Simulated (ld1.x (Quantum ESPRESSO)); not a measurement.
manganese (Mn): what ld1.x (Quantum ESPRESSO) 7.5 does with a changed input

Command:

```bash
ld1.x < Mn.in > Mn.out
```

Input:

```
&input
   title='Mn', zed=25., rel=1, dft='PBE', iswitch=3,
   config='[Ar] 3d5 4s2 4p0',
   nld=3, rlderiv=1.60, eminld=-8.0, emaxld=5.0, deld=0.04
 /
 &inputp
   pseudotype=2, zval=7.5, tm=.true., lloc=2,
   nlcc=.true., new_core_ps=.true., rcore=0.65,
   file_pseudopw='Mn.UPF', file_wfcaegen='ae.wfc', file_wfcncgen='nc.wfc', file_beta='beta', file_chi='chi'
 /
3
3S  1  0   2.00   0.00  1.30  1.30  0.0
3P  2  1   6.00   0.00  1.45  1.45  0.0
3D  3  2   5.00   0.00  1.10  1.10  0.0
 &test
   configts(1)='3s2 3p6 3d5 4s2 4p0'
 /
```

This is an input that runs to its end, with one change: valence charge typed as zval=7.5. The unchanged file is no sound one. The potential misses its own reference levels by up to 0.9 eV. ld1.x takes every shell without a wave as core, so the model core holds the 4s electrons as well and exchange and correlation see them twice. This cancels in the reference configuration, but the file is broken for other ones, and its errors say nothing about a proper core correction.

Q: How does the run end?

A: The program refuses the input: "ld1_readin: supplied (  7.50) and calculated ( 15.00) valence charge do not match".

```
Program LD1 v.7.5

 %%%%%%%%%%%%%%%%%%%%%%%%%%%%%%%%%%%%%%%%%%%%%%%%%%%%%%%%%%%%%%%%%%%%%%%%%%%%%%
     Error in routine ld1_readin (1):
     supplied (  7.50) and calculated ( 15.00) valence charge do not match
 %%%%%%%%%%%%%%%%%%%%%%%%%%%%%%%%%%%%%%%%%%%%%%%%%%%%%%%%%%%%%%%%%%%%%%%%%%%%%%

     stopping ...
```
